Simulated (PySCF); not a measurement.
## Core levels of SMILES C[NH+](C)[GaH3-], C2H10GaN

Mapped SMILES: `[CH3:1][NH+:2]([CH3:3])[GaH3-:4]`; H(Xn) means a hydrogen on atom n.

Level of theory for the core levels: PBE0/pcJ-1 (dyall-v2z on Ga), isolated molecule, Gaussian nuclear model, structure from PBE0-D3(BJ)/def2-SVP (PySCF 2.14 with density-fitted X2C routines).

Spinor energies are not binding energies: they lack relaxation and carry the functional's self-interaction error, while the splittings of deep shells compare well with spectra.

(1) List the spinor energies −ε of Ga4 between 25 eV and 9 keV with their spin–orbit splittings (spin–orbit X2C-1e with SNSO screening).

(2) What binding energies does ΔSCF with one localised hole give?

Results:

(1) 
| shell | −ε (eV) | splitting (eV) |
| --- | --- | --- |
| 2s | 1279.7 |  |
| 2p1/2 | 1131.2 | 27.55 |
| 2p3/2 | 1103.7 |  |
| 3s | 154.46 |  |
| 3p1/2 | 106.06 | 3.69 |
| 3p3/2 | 102.37 |  |

(2) 
```
atom   line  binding energy (eV)  −ε less binding energy (eV)  partner line (eV)
 Ga4  2p3/2              1119.12                       -15.45      2p1/2 1146.67
```

−ε falls short of the binding energy where the functional's self-interaction lifts the orbital by more than relaxation lowers the ion. The partner line adds the orbital splitting. Absolute values are off by a few eV, shifts between compounds are better.

Time and hardware: the PySCF run behind this (14 atoms in its input) took 1.9 min of wall time on one thread of Arm Neoverse V1, with a peak memory of 1.3 GiB. The host was shared with other jobs, which can slow a run.
